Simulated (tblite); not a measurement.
C₆H₅O (doublet state).
Atom-mapped SMILES: `[OH:1][c:2]1[cH:3][cH:4][c:5][cH:6][cH:7]1` (hydrogens: H8 on O1; H9 on C3; H10 on C4; H11 on C6; H12 on C7)

Geometry (GFN2-xTB, Å), atoms numbered from 1 in this order:
```
atom  x, y, z in Å
O1     2.104   -0.766   -0.289
C2     0.825   -0.324   -0.122
C3    -0.209   -1.229   -0.343
C4    -1.529   -0.821   -0.184
C5    -1.749    0.473    0.189
C6    -0.772    1.395    0.418
C7     0.549    0.984    0.258
H8     2.723   -0.049   -0.104
H9     0.030   -2.239   -0.637
H10   -2.336   -1.517   -0.352
H11   -0.993    2.409    0.712
H12    1.358    1.684    0.428
```

Computed with GFN2-xTB (tblite): harmonic, unscaled wavenumbers at the GFN2-xTB geometry, gas phase. Errors from tens to a few hundred cm⁻¹ against measured bands are possible. One conformer, not necessarily the lowest. Open shells enter through the occupations alone, without spin polarisation, and single modes of such species can be off by tens of per cent.

Harmonic wavenumbers (cm⁻¹): 232.8, 336.2, 380.8, 416.1, 454.2, 501.0, 565.9, 626.2, 768.3, 790.8, 824.2, 877.1, 893.9, 971.9, 1078.0, 1104.0, 1144.5, 1158.9, 1241.6, 1257.2, 1282.8, 1419.6, 1434.2, 1544.4, 1605.2, 3042.0, 3081.0, 3082.4, 3096.8, 3520.0.

A = 5659, B = 2814, C = 1880 MHz; mass 93.034 u (most abundant isotopes); point group Cs, symmetry number 1; spin multiplicity 2.

**Question.** What is the zero-point energy?

**Answer.** Half the sum of the wavenumbers: 19366 cm⁻¹ = 231.67 kJ/mol.

**Question.** What is S at 500 K and 1 bar for an ideal gas of classical rigid rotors and harmonic oscillators?

**Answer.** Translation 176.14, rotation 118.48, vibration 85.70, spin (R ln 2) 5.76: S = 386.1 J/(mol K).

**Question.** And Cp and H(500 K) − H(0)?

**Answer.** Cp = 155.13 J/(mol K), of which vibrations give 121.87 (their classical limit is 30 R = 249.4); H(500 K) − H(0) = 43.71 kJ/mol without the zero-point energy, 27.08 from vibrations.

**Question.** What must be added to the electronic energy to get the Gibbs energy at 500 K and 1 bar?

**Answer.** ZPE + [H(500 K) − H(0)] − T·S = 231.67 + 43.71 − 193.04 = 82.34 kJ/mol.

**Question.** Which modes carry the vibrational entropy at 500 K?

**Answer.** 232.8 cm⁻¹: 11.80; 336.2 cm⁻¹: 8.91; 380.8 cm⁻¹: 7.96; 416.1 cm⁻¹: 7.30; 454.2 cm⁻¹: 6.66; 501.0 cm⁻¹: 5.96 J/(mol K); the other 24 give 37.12 together.

**Question.** How do the functions run with temperature in this model?

**Answer.** 
```
 T (K)  S (J/(mol K))  Cp (J/(mol K))  H − H(0) (kJ/mol)  G − H(0) (kJ/mol)  ln q(vib)
   150          268.3            54.8               5.89             -34.35       0.23
   250          303.5            86.2              12.92             -62.95       0.93
298.15          320.0           101.5              17.45             -77.96       1.39
   400          354.1           131.3              29.34            -112.31       2.53
   600          416.1           174.0              60.20            -189.46       5.12
   900          494.5           211.3             118.55            -326.45       9.15
```

q(vib) and H(0) count from the zero-point level.

Hindered rotation and anharmonicity are outside this model. Other conformers, if any are populated, would add a mixing term that is left out.

On an Arm Neoverse V1 with one thread (shared host), this took 0.25 s of wall time. This covers the Hessian and the dipole derivatives.
